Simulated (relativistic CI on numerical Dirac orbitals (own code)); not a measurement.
Method of calculation: Dirac-Coulomb-Breit CI, separate exchange-only KLI orbitals for each configuration, QED by a radiative potential, unscaled Slater integrals (own radial code, finite nucleus).

Configuration list (outside the closed core [Ar] 3d10 4s2): 4p6.4d10.4f14, 4p6.4d10.4f13.5s, 4p6.4d10.4f12.5s2, 4p6.4d10.4f13.5p, 4p6.4d10.4f12.5s.5p, 4p6.4d10.4f12.5p2, 4p6.4d10.4f12.5s.5d, 4p6.4d10.4f13.5d, 4p6.4d10.4f12.5p.5d, 4p6.4d9.4f13.5s2, 4p6.4d9.4f14.5s, 4p6.4d10.4f13.5f, 4p6.4d9.4f13.5s.5p, 4p6.4d10.4f13.6s, 4p6.4d10.4f12.5d2, 4p6.4d10.4f13.6p, 4p6.4d9.4f14.5p, 4p6.4d9.4f13.5p2, 4p6.4d10.4f13.5g, 4p6.4d9.4f13.5s.5d, 4p6.4d10.4f13.6d, 4p5.4d10.4f13.5s2, 4p6.4d9.4f13.5p.5d, 4p6.4d10.4f13.6f, 4p6.4d8.4f14.5s2, 4p6.4d9.4f14.5d, 4p6.4d10.4f13.7s, 4p6.4d10.4f13.7p, 4p5.4d10.4f13.5s.5p, 4p6.4d8.4f14.5s.5p, 4p6.4d9.4f13.5d2, 4p5.4d10.4f14.5s, 4p6.4d9.4f14.5f, 4p5.4d10.4f13.5p2, 4p6.4d8.4f14.5p2, 4p5.4d10.4f13.5s.5d. Levels of other configurations are missing.

At this charge transitions that keep the count of f electrons are usually good to a few per cent. Terms inside the open d or f shell come out 10 to 20 % too wide with unscaled integrals. Levels that differ in their count of f electrons can be misplaced by several ten thousand cm⁻¹, since the correlation energy of f electrons is missing or only estimated; rates across such gaps can be off by orders of magnitude.

Outline of the computed level scheme of Fr XXVIII. Lowest level of each configuration: 4p6.4d10.4f14 1S_0 at 0.000 eV; 4p6.4d10.4f13.5s 3F°_4 at 96.288 eV; 4p6.4d10.4f13.5p 3D_3 at 154.844 eV; 4p6.4d10.4f12.5s2 3H_6 at 199.584 eV; 4p6.4d10.4f12.5s.5p 5G°_6 at 250.901 eV.

Some strong electric-dipole decays among the lowest 45 levels: 4p6.4d10.4f13.5p 3G_5 → 4p6.4d10.4f13.5s 3F°_4 (2.1e+11 s⁻¹); 4p6.4d10.4f13.5p 3G_4 → 4p6.4d10.4f13.5s 1F°_3 (2.1e+11 s⁻¹); 4p6.4d10.4f13.5p 3D_1 → 4p6.4d10.4f13.5s 3F°_2 (2.0e+11 s⁻¹); 4p6.4d10.4f13.5p 3F_2 → 4p6.4d10.4f13.5s 3F°_2 (1.7e+11 s⁻¹); 4p6.4d10.4f13.5p 1F_3 → 4p6.4d10.4f13.5s 3F°_3 (1.7e+11 s⁻¹); 4p6.4d10.4f13.5p 3F_4 → 4p6.4d10.4f13.5s 3F°_4 (1.4e+11 s⁻¹); 4p6.4d10.4f13.5p 3F_3 → 4p6.4d10.4f13.5s 1F°_3 (1.3e+11 s⁻¹); 4p6.4d10.4f13.5p 1D_2 → 4p6.4d10.4f13.5s 3F°_3 (1.3e+11 s⁻¹).

LS names give the leading component of a level, which can be under half, so a name can repeat, a term be missing and a line seem to break the LS rules.

The calculation behind this took 6.9 s of wall time on one thread (processor not recorded).
